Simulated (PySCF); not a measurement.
Isomers of C5H10O2Si side by side.

PySCF, CAM-B3LYP/def2-SVPD, density fitting, gas phase; each molecule at its own GFN2-xTB geometry, one conformer. Singlet excitations by full TDDFT with frozen cores and triplets by Tamm–Dancoff TDDFT. 

Torsions of the conformers computed, which needn't be the lowest (atom-mapped SMILES):
- `[CH3:1][CH:2]([CH3:3])[SiH2:4][C:5](=[O:6])[CH:7]=[O:8]`: C1–C2–Si4–C5 -58°, C2–Si4–C5–O6 106°, Si4–C5–C7–O8 69°
- `[CH2:1]=[CH:2][CH2:3][CH2:4][C:5](=[O:6])[O:7][SiH3:8]`: C1–C2–C3–C4 117°, C2–C3–C4–C5 -61°, C3–C4–C5–O6 -86°, C4–C5–O7–Si8 -173°
- `[CH3:1][SiH:2]([CH3:3])[CH2:4][C:5](=[O:6])[CH:7]=[O:8]`: C1–Si2–C4–C5 -77°, Si2–C4–C5–O6 90°, C4–C5–C7–O8 22°
- `[CH2:1]=[C:2]([CH2:3][SiH3:4])[O:5][C:6]([CH3:7])=[O:8]`: C1–C2–C3–Si4 113°, C1–C2–O5–C6 131°, C2–O5–C6–C7 177°
- `[CH3:1][SiH:2]([CH3:3])/[CH:4]=[CH:5]/[C:6](=[O:7])[OH:8]`: C1–Si2–C4–C5 120°, C4–C5–C6–O7 0°, H–O8–C6–C5 180°
- `[CH2:1]=[CH:2][C@:3]1([OH:4])[CH2:5][Si@@H:6]([OH:7])[CH2:8]1`: C1–C2–C3–O4 -7°, H–O4–C3–C2 -55°, H–O7–Si6–C5 48°

The conformers of `C1CC1[C@H]1CO[SiH2]O1` and `O=C[C@H]1COCC[SiH2]1` aren't listed.

Reference: `C1CC1[C@H]1CO[SiH2]O1`, with HOMO energy -9.33 eV, LUMO energy 1.26 eV, lowest singlet excitation 7.18 eV, lowest triplet excitation 6.82 eV and mean polarisability 82.6 au.

Changes against it:

```json
{"molecule": "C=C(C[SiH3])OC(C)=O", "Δ electronic energy (kcal/mol)": "+25.8", "Δ HOMO energy (eV)": "+0.81", "Δ LUMO energy (eV)": "-0.53", "Δ lowest singlet excitation (eV)": "-1.43", "Δ lowest triplet excitation (eV)": "-2.59", "Δ mean polarisability (au)": "+11.5"}
{"molecule": "C[SiH](C)/C=C/C(=O)O", "Δ electronic energy (kcal/mol)": "+2.4", "Δ HOMO energy (eV)": "-0.11", "Δ LUMO energy (eV)": "-1.84", "Δ lowest singlet excitation (eV)": "-2.24", "Δ lowest triplet excitation (eV)": "-3.08", "Δ mean polarisability (au)": "+14.4"}
{"molecule": "O=C[C@H]1COCC[SiH2]1", "Δ electronic energy (kcal/mol)": "+28.6", "Δ HOMO energy (eV)": "+0.68", "Δ LUMO energy (eV)": "-1.04", "Δ lowest singlet excitation (eV)": "-3.00", "Δ lowest triplet excitation (eV)": "-3.21", "Δ mean polarisability (au)": "+5.5"}
{"molecule": "C=C[C@]1(O)C[Si@@H](O)C1", "Δ electronic energy (kcal/mol)": "+14.3", "Δ HOMO energy (eV)": "+0.62", "Δ LUMO energy (eV)": "-0.28", "Δ lowest singlet excitation (eV)": "-0.30", "Δ lowest triplet excitation (eV)": "-2.33", "Δ mean polarisability (au)": "+8.0"}
```

Rows whose labels were lost:

| row | Δ electronic energy (kcal/mol) | Δ HOMO energy (eV) | Δ LUMO energy (eV) | Δ lowest singlet excitation (eV) | Δ lowest triplet excitation (eV) | Δ mean polarisability (au) |
| --- | --- | --- | --- | --- | --- | --- |
| P | +5.8 | +0.33 | -0.30 | -1.35 | -2.33 | +6.5 |
| Q | +47.3 | +0.98 | -2.40 | -4.37 | -4.62 | +9.3 |
| R | +17.3 | +0.57 | -2.67 | -4.28 | -4.47 | +8.3 |

Task: Which row belongs to which of `CC(C)[SiH2]C(=O)C=O`, `C=CCCC(=O)O[SiH3]` and `C[SiH](C)CC(=O)C=O`?

Result: P = `C=CCCC(=O)O[SiH3]`, Q = `CC(C)[SiH2]C(=O)C=O` and R = `C[SiH](C)CC(=O)C=O`. P and Q are told apart most clearly by the electronic energy (+5.8 against +47.3 kcal/mol); P and R are told apart most clearly by the lowest singlet excitation (-1.35 against -4.28 eV); Q and R are told apart most clearly by the electronic energy (+47.3 against +17.3 kcal/mol).

Task: Which row has the smallest HOMO–LUMO gap and which the largest, and does the HOMO or the LUMO shift more there?

Result: Smallest, counted from the reference: Q, -3.38 eV (HOMO +0.98, LUMO -2.40), the larger shift being that of the LUMO. Largest: P, -0.63 eV (HOMO +0.33, LUMO -0.30), the larger shift being that of neither alone. The gap of the reference itself lies above all of them.

Run times: 8 timed runs behind this (TDDFT CAM-B3LYP/def2-SVPD; inputs of 18 atoms) took 67 s to 3.3 min of wall time each (median 2.4 min), on one thread of various Arm Neoverse and Intel Xeon processors. The hosts were shared with other jobs.
